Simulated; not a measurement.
Mn II, configuration [Ar] 3d4.5 4s1 4p0.5 (fractional occupations, a model configuration).

Calculated with a radial shooting solver on a logarithmic mesh with Libxc functionals: Dirac Kohn-Sham, PBE, spin-unpolarised, spherical densities, finite nucleus; open shells are shared between the two j in proportion to 2j + 1; Fermi nuclear charge, rms radius 3.7057 fm.

Energy parts (hartree):
| part | energy |
|---|---|
| total | -1157.84062 |
| kinetic | 1172.70337 |
| electron-nucleus | -2756.07077 |
| Hartree | 477.14068 |
| exchange-correlation | -51.61389 |

Orbitals (lengths in bohr, moments of r in powers of bohr; <r^-3> diverges for s and p1/2; r(90%) holds 90 % of the orbital's charge):
| orbital | occ. | eigenvalue (hartree) | <r^4> | <r^2> | <r^-3> | r(90%) |
|---|---|---|---|---|---|---|
| 1s1/2 | 2 | -236.6771 | 0.00006401 | 0.004988 | - | 0.109 |
| 2s1/2 | 2 | -27.78484 | 0.01487 | 0.09216 | - | 0.433 |
| 2p1/2 | 2 | -23.86022 | 0.01120 | 0.07399 | - | 0.402 |
| 2p3/2 | 4 | -23.47699 | 0.01166 | 0.07564 | 409.0 | 0.407 |
| 3s1/2 | 2 | -3.59492 | 1.117 | 0.8308 | - | 1.27 |
| 3p1/2 | 2 | -2.47356 | 1.540 | 0.9385 | - | 1.37 |
| 3p3/2 | 4 | -2.42638 | 1.602 | 0.9570 | 50.69 | 1.39 |
| 3d3/2 | 1.8 | -0.66832 | 6.966 | 1.655 | 4.399 | 1.94 |
| 3d5/2 | 2.7 | -0.66362 | 7.087 | 1.669 | 4.328 | 1.95 |
| 4s1/2 | 1 | -0.48170 | 112.5 | 8.419 | - | 4.03 |
| 4p1/2 | 0.166667 | -0.29985 | 275.7 | 12.98 | - | 5.06 |
| 4p3/2 | 0.333333 | -0.29683 | 283.9 | 13.18 | 3.268 | 5.10 |

The highest occupied level is 4p3/2 at -8.077 eV. The electron density at the nucleus is 1.317e+04 e/bohr^3. The density falls to 0.001 e/bohr^3 at r = 4.20 bohr.

Time and hardware: the run behind this took 0.13 s of wall time on one thread (processor not recorded).
